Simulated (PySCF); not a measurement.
The multiplicity was assumed; other spin states weren't computed. def2 core potentials replace the inner electrons of In.

B3LYP has the VWN-RPA correlation part, as in Gaussian. Excitations are Tamm–Dancoff values on a coarser integration grid. The basis has no diffuse functions, so Rydberg states are missing or too high.

**In4O6 (charge 0, multiplicity 1)**

Method: B3LYP-D3(BJ)/def2-SVP run with PySCF.

```
Item                                             Value
----------------------  ------------------------------
HOMO                                          -7.37 eV
dipole moment                                   0.00 D
LUMO                                          -4.92 eV
HOMO–LUMO gap                                  2.45 eV
S1 excitation (TDA)                            1.54 eV
S1 oscillator strength                           0.000
total energy                              -32974.79 eV
cost                    around 14 core-minutes (rough)
```

```xyz
10

In     1.1265     1.1205     1.1157
In     1.1153    -1.1233    -1.1241
In    -1.1237     1.1213    -1.1177
In    -1.1181    -1.1185     1.1261
O      2.4209    -0.0031    -0.0090
O      0.0031     2.4210    -0.0022
O      0.0090     0.0022     2.4209
O     -2.4209     0.0030     0.0090
O     -0.0030    -2.4209     0.0022
O     -0.0090    -0.0021    -2.4209
```
Charge 0, spin multiplicity 1.
